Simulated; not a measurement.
Input (r2SCAN/def2-TZVPD):

Input:
```yaml
crystal:
  periodic: [false, false, false]
  atoms:
    - {symbol: Si, position_ang: [-1.50778772, 0.13774757, 0.35054881]}
    - {symbol: As, position_ang: [0.78599117, -0.10273817, -0.21715900]}
    - {symbol: H, position_ang: [-2.31214413, -0.74463328, -0.52616254]}
    - {symbol: H, position_ang: [-1.95116584, 1.54029198, 0.15906993]}
    - {symbol: H, position_ang: [-1.74116208, -0.24603510, 1.76427665]}
    - {symbol: H, position_ang: [1.17579141, 0.91227013, 0.86137954]}
basis:
  gaussian:
    orbitals: def2-TZVPD
hamiltonian:
  xc: {name: r2SCAN}
total_charge: 1
```

End of the output:

```
integrals: 0.06 GiB planned
886 factors; their error is unknown
mean field: 0.41 GiB planned
mean field evaluation 1: about -68771.1188 eV, gradient 2.4e1 eV
mean field evaluation 2: about -68746.2294 eV, gradient 6.8e1 eV
mean field evaluation 4: about -68773.3558 eV, gradient 4.0e0 eV
mean field evaluation 8: about -68773.3949 eV, gradient 1.6e-1 eV
mean field evaluation 16: about -68773.3949 eV, gradient 2.2e-5 eV
mean field -68773.39491791 eV, -2527.3756469518 hartree, gradient 2.2e-5 eV, S^2 0.000000; 0 other end points of the search recorded, 0 dependent functions left out
reference -68773.39492905 eV, -2527.3756473611 hartree; 25, 25 occupied and 108, 108 virtual orbitals, 886 factors
Total energy: -68773.39492905 eV, -2527.3756473611 hartree
```

This state (charge 1, singlet) is run at the relaxed geometry of the species with charge 0 and multiplicity 2.
